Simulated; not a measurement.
The californium ion Cf77+, configuration [Ar] 3d3. Method: scalar-relativistic Kohn-Sham, r2SCAN, spin-polarised, spherical densities, finite nucleus; open shells are filled with parallel spins first (spin-orbit coupling, left out, can overturn this in heavy ions); meta-GGA in the generalised Kohn-Sham scheme; Fermi nuclear charge, rms radius 5.84 fm (estimated from 0.836 A^(1/3) + 0.57 fm); computed with a radial shooting solver on a logarithmic mesh with Libxc functionals. Some entries of the table are withheld. Estimate them.

| orbital | occ. | eigenvalue (hartree) | <r^2> (bohr^2) | <r> (bohr) |
|---|---|---|---|---|
| 1s up | 1 | -5224.258 | 0.0002179 | 0.01239 |
| 1s down | 1 | -5224.256 | 0.0002179 | 0.01239 |
| 2s up | 1 | -1191.023 | 0.003189 | 0.05170 |
| 2s down | 1 | -1189.998 | 0.003184 | 0.05166 |
| 2p up | 3 | -1010.685 | 0.002942 | 0.04898 |
| 2p down | 3 | -1009.783 | 0.002936 | 0.04894 |
| 3s up | 1 | -457.5142 | 0.01893 | 0.1286 |
| 3s down | 1 | -456.2078 | 0.01898 | 0.1288 |
| 3p up | 3 | (1) | 0.02021 | 0.1321 |
| 3p down | 3 | (2) | 0.02027 | 0.1323 |
| 3d up | 3 | -371.6767 | 0.01629 | 0.1188 |
| 3d down | 0 | -370.0356 | 0.01636 | 0.1190 |
| 4s up | 0 | -235.1910 | 0.06837 | 0.2462 |
| 4s down | 0 | -234.3902 | 0.06853 | 0.2465 |
| 4p up | 0 | -215.1264 | 0.07474 | (3) |
| 4p down | 0 | -214.3057 | 0.07500 | (4) |

Answer. 
(1) 3p up eigenvalue (hartree): -406.3274
(2) 3p down eigenvalue (hartree): -405.0686
(3) 4p up <r> (bohr): 0.2565
(4) 4p down <r> (bohr): 0.2569

The calculation behind this took 0.13 s on one thread (processor not recorded).
